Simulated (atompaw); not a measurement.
Scattering properties, PAW (atompaw) potential for C (Z = 6)

```
Element                 : carbon
Generator               : atompaw 4.2.0.5
Type                    : PAW
Functional              : PBE
Relativity              : scalar-relativistic
Frozen core             : [He]
Valence charge          : 4
Reference configuration : 2s2 2p2
Partial waves           : 2s (bound): rc 1.70 bohr; 2s channel at -0.3 Ry: rc 1.70 bohr; 2p (bound): rc 1.70 bohr; 2p channel at 1.15 Ry: rc 1.70 bohr
Local potential         : troulliermartins scheme with l = 2 at 0 Ry, radius 1.45 bohr
Core correction         : smooth core density matched at 1.35 bohr
Augmentation charge     : sinc compensation charge, radius 1.65 bohr; PAW radius 1.70 bohr; waves and projectors: custom polynom2 7 10 vanderbiltortho
```

The phase is arctan(r·u′/u) with u = r·R(r), unwrapped; energies in Ry, scanned from -3 to 5 Ry. A pole is an energy at which the radial function vanishes at the test radius. The pseudo phase is shifted by a multiple of π to meet the all-electron one at the reference energy, and phase errors are pseudo minus all-electron; the curves can meet again beyond the range given. Levels narrower than the energy grid can be missing from the lists of poles.

```tsv
channel	radius (bohr)	reference energy (Ry)	poles, all-electron	poles, pseudo	unbroken range about the reference energy with phases within 0.05 rad	phase error 1 Ry above the reference energy (rad)
s	1.70	-1.01	1.19	1.19	the whole range	+0.000
p	1.70	-0.39	1.41	1.41	the whole range	+0.000
```

Phases in the p channel:

```csv
E (Ry),all-electron,pseudo
-3.00,1.169,1.169
-2.76,1.143,1.143
-2.52,1.113,1.113
-2.28,1.075,1.075
-2.04,1.027,1.027
-1.80,0.964,0.964
-1.56,0.878,0.878
-1.32,0.756,0.756
-1.08,0.573,0.573
-0.84,0.294,0.294
-0.60,-0.102,-0.102
-0.36,-0.535,-0.535
-0.12,-0.880,-0.880
0.12,-1.111,-1.111
0.36,-1.265,-1.265
0.60,-1.371,-1.371
0.84,-1.448,-1.448
1.08,-1.508,-1.508
1.32,-1.556,-1.556
1.56,-1.596,-1.596
1.80,-1.631,-1.631
2.04,-1.663,-1.663
2.28,-1.693,-1.693
2.52,-1.722,-1.721
2.76,-1.750,-1.750
3.00,-1.779,-1.778
3.24,-1.808,-1.808
3.48,-1.841,-1.839
3.72,-1.876,-1.874
3.96,-1.916,-1.913
4.20,-1.962,-1.957
4.44,-2.016,-2.010
4.68,-2.082,-2.072
4.92,-2.165,-2.150
```

The atompaw run behind this took 1.5 s of wall time on one thread (processor not recorded).
